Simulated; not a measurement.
Consider the ligand exchange at a B–C bond: `OBCCl` + `[NH2][GaH2]` → `OB[NH][GaH2]` + `CCl`.

Program: an electronic-structure code. Geometries: PBE0-D4/def2-TZVP. ΔE: electronic, gas phase. CBS: MP2 limit from def2 TZ/QZ plus the TZ coupled-cluster correction, frozen cores. This one scheme is used for every species. Functionals use def2-TZVPP. For Ga outer-core shells are correlated without core-valence functions, which leaves a few kJ/mol of doubt a bond. Scalar relativity is left out up to krypton. One conformer a species, not always the lowest. Close contacts that the SMILES don't draw, and that count in the energies: Ga···O 2.21 Å in `OB[NH][GaH2]`.

Question: Is it downhill or uphill in electronic energy at CCSD(T)/CBS, and by how much? (An estimate is asked.)

Answer: The calculation gave: Downhill: ΔE = -19.6 kcal/mol.

Question: What do these levels give: BLYP-D4, ωB97M-V, BLYP, LC-ωPBE, HF/def2-QZVPP, MP2/def2-QZVPP? (Best estimate.)

Answer: The calculation gave: BLYP-D4 -17.3, ωB97M-V -20.0, BLYP -16.7, LC-ωPBE -19.7, HF/def2-QZVPP -22.1, MP2/def2-QZVPP -20.5 kcal/mol.

Largest T1 diagnostic among the species: 0.014.

Leaving LDA and LC-ωPBE aside and taking each functional with its dispersion term where it has one, the values, not all of them listed here, spread over 4.1 kcal/mol, from BHLYP-D4 to revPBE-D4. LDA lies −1.5 kcal/mol from PBE without D4. From BLYP to BHLYP (50 % exact exchange), in def2-TZVPP and without D4, ΔE moves by −3.9 kcal/mol.

Wall-clock times of runs on species here (5 to 9 atoms): revPBE-D4/def2-TZVPP single point (4 runs), 0.35 to 2.8 s each; BHLYP-D4/def2-TZVPP single point (4 runs), 0.45 to 3.8 s each; PBE0-D4/def2-TZVP relaxation (4 runs), 2.3 to 38 s each; PBE0-D4/def2-TZVP vibrational analysis (4 runs), 11 s to 2.4 min each. They ran on 2 to 4 threads of AMD EPYC 9R45 or Arm Neoverse V2 (where recorded). Some hosts were shared with other jobs. The program was a development build.
